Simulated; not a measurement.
Reactions of `CB(S)S`.

Gas-phase electronic energies from the program, PBE0-D4/def2-TZVP geometries. CCSD(T)/CBS is the MP2 limit (def2-TZVPP, def2-QZVPP) plus CCSD(T) − MP2 in def2-TZVPP, frozen cores. This one scheme is used for every species. Elements past krypton have def2 core potentials. For Br, Ga, In, Sn, Y outer-core shells are correlated without core-valence functions, which leaves a few kJ/mol of doubt a bond. Scalar relativity is left out up to krypton. Each species was taken in one conformer, which may not be the lowest.

Question: Order these by ΔE at CCSD(T)/CBS, lowest first. (An estimate is asked.)
A. `CB(S)S` + `CB[SiH2]C` → `CB(C)S` + `C[SiH2]BS`
B. `CB(S)S` + `[OH][InH][Br]` → `CBS` + `[OH][In]([SH])[Br]`
C. `CB(S)S` + `[F][Y]([Cl])[Cl]` → `FB(S)S` + `[CH3][Y]([Cl])[Cl]`
D. `CB(S)S` + HCl → `SB(S)Cl` + CH₄
E. `CB(S)S` + `COCO` → `COB(S)S` + `CCO`
F. `CB(S)S` + `C[Si](O)(S)Cl` → `SB(S)S` + `C[Si](C)(O)Cl`
G. `CB(S)S` + `[OH][Sn]([F])([F])[F]` → `C[O][Sn]([F])([F])[F]` + `SBS`
H. `CB(S)S` + `C[NH][GaH2]` → `CC[NH][GaH2]` + `SBS`

Answer: E (-1.12 eV), D (-0.76 eV), A (-0.38 eV), B (-0.20 eV), F (+0.09 eV), H (+0.37 eV), G (+1.07 eV), C (+1.47 eV).

Largest T1 diagnostic: 0.015, for `[OH][Sn]([F])([F])[F]`.

Wall times of runs on species here (2 to 13 atoms): PBE0-D4/def2-TZVPP single point (24 runs), 0.2 to 6 s each; PBE0-D4/def2-TZVP vibrational analysis (18 runs), 1.5 s to 5.7 min each. They ran on 2 to 4 threads of various AMD EPYC, Arm Neoverse and Intel Xeon processors (where recorded). Some hosts were shared with other jobs. The program was a development build.
